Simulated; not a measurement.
Species: Ni4+. Configuration: [Ar] 3d6. Calculated with a radial shooting solver on a logarithmic mesh with Libxc functionals: Dirac Kohn-Sham, LDA (Slater exchange, Perdew-Wang correlation), spin-unpolarised, spherical densities, finite nucleus; open shells fill j = l - 1/2 first; Fermi nuclear charge, rms radius 3.7757 fm.

Unscreened Slater integrals over Kohn-Sham orbitals (cm^-1). Large and small components are both included.

integral          value
F0(3d5/2,3d5/2)  239670
F2(3d5/2,3d5/2)  113250
F4(3d5/2,3d5/2)   70925
F0(3d5/2,3d3/2)  240160
F2(3d5/2,3d3/2)  113460
G2(3d5/2,3d3/2)  113340
G4(3d5/2,3d3/2)   70980
F0(3d5/2,3p3/2)  248680
F2(3d5/2,3p3/2)  119000
G1(3d5/2,3p3/2)  146150
G3(3d5/2,3p3/2)   89561
F0(3d5/2,3p1/2)  250130
G3(3d5/2,3p1/2)   90122
F0(3d3/2,3d3/2)  240640
F2(3d3/2,3d3/2)  113670
F0(3d3/2,3p3/2)  249190
F2(3d3/2,3p3/2)  119200
G1(3d3/2,3p3/2)  146270
G3(3d3/2,3p3/2)   89648
F0(3d3/2,3p1/2)  250650
G1(3d3/2,3p1/2)  147520
F0(3p3/2,3p3/2)  260370
F2(3p3/2,3p3/2)  130380
F0(3p3/2,3p1/2)  261930
G2(3p3/2,3p1/2)  131010
F0(3p1/2,3p1/2)  263520

Time and hardware: the run behind this took 0.06 s of wall time on one thread (processor not recorded).
